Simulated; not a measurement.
Ionisation ladder of gold, from Au to Au21+. Each ion is in the ground configuration listed by NIST, and IE = E(next ion) - E(this ion). All-electron calculation, non-relativistic Kohn-Sham, LDA (Slater exchange, Perdew-Wang correlation), spin-unpolarised, spherical densities, point nucleus; relativity is left out, which matters for an element this heavy. Program: a radial shooting solver on a logarithmic mesh with Libxc functionals.

| species | configuration | E (hartree) | IE, Delta-SCF (eV) | IE, NIST (eV) | kind | error (eV) |
|---|---|---|---|---|---|---|
| Au | [Xe] 4f14 5d10 6s1 | -17860.7575 | 7.606 | 9.226 | exp. | -1.619 |
| Au+ | [Xe] 4f14 5d10 | -17860.4780 | 22.136 | 20.20 | exp. | +1.933 |
| Au2+ | [Xe] 4f14 5d9 | -17859.6645 | 35.059 | 30 | theory | +5.059 |
| Au3+ | [Xe] 4f14 5d8 | -17858.3761 | 49.114 | 45 | theory | +4.114 |
| Au4+ | [Xe] 4f14 5d7 | -17856.5712 | 64.124 | 60 | theory | +4.124 |
| Au5+ | [Xe] 4f14 5d6 | -17854.2147 | 79.966 | 74 | theory | +5.966 |
| Au6+ | [Xe] 4f14 5d5 | -17851.2760 | 96.551 | 94 | theory | +2.551 |
| Au7+ | [Xe] 4f14 5d4 | -17847.7278 | 113.81 | 112 | theory | +1.8 |
| Au8+ | [Xe] 4f14 5d3 | -17843.5453 | 131.69 | 130 | theory | +1.6 |
| Au9+ | [Xe] 4f14 5d2 | -17838.7057 | 150.15 | 149 | theory | +1.1 |
| Au10+ | [Xe] 4f14 5d1 | -17833.1879 | 169.13 | 168 | semi-emp. | +0.9 |
| Au11+ | [Xe] 4f14 | -17826.9724 | 246.41 | 248 | semi-emp. | -1.6 |
| Au12+ | [Kr] 4d10 4f14 5s2 5p5 | -17817.9169 | 268.62 | 275 | theory | -6.4 |
| Au13+ | [Kr] 4d10 4f14 5s2 5p4 | -17808.0451 | 291.20 | 299 | theory | -7.8 |
| Au14+ | [Kr] 4d10 4f14 5s2 5p3 | -17797.3438 | 314.10 | 324 | theory | -9.9 |
| Au15+ | [Kr] 4d10 4f14 5s2 5p2 | -17785.8007 | 337.31 | 365 | theory | -27.7 |
| Au16+ | [Kr] 4d10 4f14 5s2 5p1 | -17773.4050 | 360.75 | 392 | theory | -31.2 |
| Au17+ | [Kr] 4d10 4f14 5s2 | -17760.1476 | 474.31 | 433 | theory | +41.3 |
| Au18+ | [Kr] 4d10 4f13 5s2 | -17742.7172 | 517.75 | 487 | theory | +30.7 |
| Au19+ | [Kr] 4d10 4f12 5s2 | -17723.6904 | 481.47 | 520 | theory | -38.5 |
| Au20+ | [Kr] 4d10 4f12 5s1 | -17705.9968 | 506.85 | 550 | theory | -43.2 |
| Au21+ | [Kr] 4d10 4f12 | -17687.3705 | 625.27 | 600 | theory | +25.3 |

Reference values: NIST Atomic Spectra Database (exp. = measured, semi-emp. = semi-empirical, theory = theoretical value adopted there). Errors are taken from the NIST values before rounding. The ionisation energy per charge of the ion left behind rises most, in proportion, at Au+ ([Xe] 4f14 5d10), from 7.606 to 11.068 eV. Against the entries that are not theoretical the mean signed error is -2.0 % and the largest -17.6 %. Relativity is left out here, which matters for elements this heavy. Spin polarisation and multiplet splitting are left out, so open shells lie too high by an amount that depends on their filling. Where the value falls from one ion to the next, the NIST configurations are not the lowest of this model.

Beside tabulated values, note that spin-unpolarised runs miss the spin-polarisation part of the exchange energy of open shells.

Time and hardware: 23 timed runs behind this took 0.09 to 0.14 s of wall time each (median 0.12 s), on one thread (processor not recorded).
